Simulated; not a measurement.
A set of 12 reactions (isomerisation), with CCSD(T)/CBS values in kJ/mol:

```tsv
reaction	ΔE
`CCC(=N)F` → `C/N=C(/C)F`	24.7
`CC([SiH3])CF` → `C[Si](C)(C)F`	-332.8
`C=C=C1C[SiH2]1` → `C=C1C=C[SiH2]1`	-126.6
`CSC1O[SiH2]1` → `CC1(O)[SiH2]S1`	-42.7
`C[SiH2][SiH2][SiH3]` → `[SiH3]C([SiH3])[SiH3]`	-6.0
`CSC1O[SiH2]1` → `S[SiH]1CCO1`	-198.6
`CCC(=N)F` → `C=CNCF`	66.0
`CSC1O[SiH2]1` → `C[Si]1(S)CO1`	-157.4
`CCC(=N)F` → `CC(=N)CF`	39.7
`C[Si](C)(N)O` → `CN([SiH3])CO`	335.5
`COCCN` → `CC(C)(N)O`	-83.1
`CCC(=N)F` → `C=C(N)CF`	53.3
```

Program: an electronic-structure code. Geometries: PBE0-D4/def2-TZVP. ΔE: electronic, gas phase. CBS: MP2 limit from def2 TZ/QZ plus the TZ coupled-cluster correction, frozen cores. DFT in def2-TZVPP. B3LYP here is the variant with VWN-RPA as its local correlation; programs differ in this. Each species was taken in one conformer, which may not be the lowest.

Give the mean, mean absolute and largest difference (level minus CCSD(T)/CBS, kJ/mol) for: PBE-D4, r2SCAN-D4, B3LYP-D4, B2PLYP, PBE0, B3LYP, MP2/def2-TZVPP, CCSD/def2-TZVPP, CCSD(T)/def2-TZVPP, HF/def2-QZVPP, MP2/def2-QZVPP, HF/CBS(def2), MP2/CBS(def2), CCSD/CBS(def2). (Estimate.)

The program gave:
```tsv
level	mean	mean absolute	largest
PBE-D4	6.0	11.3	26.8
r2SCAN-D4	3.7	5.9	22.8
B3LYP-D4	2.9	7.2	16.3
B2PLYP	2.9	4.6	11.7
PBE0	3.2	7.1	23.7
B3LYP	4.7	8.8	20.5
MP2/def2-TZVPP	-0.5	3.8	-13.1
CCSD/def2-TZVPP	0.4	3.7	-8.4
CCSD(T)/def2-TZVPP	0.9	3.2	-9.9
HF/def2-QZVPP	-1.2	7.7	-18.1
MP2/def2-QZVPP	-1.1	4.1	-13.6
HF/CBS(def2)	-1.2	7.7	-17.9
MP2/CBS(def2)	-1.4	4.6	-13.2
CCSD/CBS(def2)	-0.5	1.5	-5.2
```

The largest T1 diagnostic in the set is 0.014, for `CSC1O[SiH2]1` (customary mark 0.02).

CCSD(T)/CBS is a level of theory with its own doubt, and the functionals carry their triple-zeta basis error, so these figures describe this set and don't rank the functionals.

Wall-clock times of runs on species here (11 to 14 atoms): PBE-D4/def2-TZVPP single point (19 runs), 1.5 to 4.9 s each on 2 to 4 threads, plus one NVIDIA H100 GPU for one of the runs; PBE0-D4/def2-TZVP vibrational analysis (13 runs), 89 s to 5.1 min each on 4 threads. They ran on various AMD EPYC, Arm Neoverse and Intel Xeon processors (where recorded). Some hosts and some GPUs were shared with other jobs. The program was a development build.
